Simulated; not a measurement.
All-electron atom: Ts in [Rn] 5f14 6d10 7s2 7p5 (a chosen configuration; the ground configuration is not known).

All-electron calculation, scalar-relativistic Kohn-Sham, PBEsol, spin-unpolarised, spherical densities, finite nucleus; Fermi nuclear charge, rms radius 6.13 fm (estimated from 0.836 A^(1/3) + 0.57 fm). Program: a radial shooting solver on a logarithmic mesh with Libxc functionals.

Energy parts (Ry):
total: -105753.9348
kinetic: 146129.3680
electron-nucleus: -287349.3135
Hartree: 36930.0263
exchange-correlation: -1464.0157

Orbitals (lengths in bohr, moments of r in powers of bohr; r(90%) holds 90 % of the orbital's charge):
orbital,occ.,eigenvalue (Ry),r(90%),<1/r>
1s,2,-15964.49,0.0173,211.6
2s,2,-3326.504,0.0601,49.89
2p,6,-2412.087,0.0647,33.37
3s,2,-902.1115,0.147,17.50
3p,6,-659.7627,0.166,13.09
3d,10,-526.3731,0.159,11.66
4s,2,-264.3641,0.303,7.609
4p,6,-186.1228,0.348,5.984
4d,10,-135.5052,0.367,5.321
4f,14,-90.31094,0.358,4.944
5s,2,-72.39189,0.582,3.624
5p,6,-46.00849,0.685,2.892
5d,10,-27.22846,0.781,2.478
5f,14,-10.29914,0.931,2.067
6s,2,-15.15538,1.15,1.695
6p,6,-7.58003,1.45,1.298
6d,10,-2.29291,1.97,0.9619
7s,2,-1.80975,2.67,0.6936
7p,5,-0.45555,4.22,0.4431

The highest occupied level is 7p at -6.198 eV. The electron density at the nucleus is 6.507e+07 e/bohr^3 (large components only). The density falls to 0.001 e/bohr^3 at r = 4.84 bohr. Summed over all electrons, <r^2> = 97.24 bohr^2, which gives a Langevin (diamagnetic) susceptibility term of -77 x 10^-6 cm^3/mol.

The calculation behind this took 3.6 s on one thread (processor not recorded).
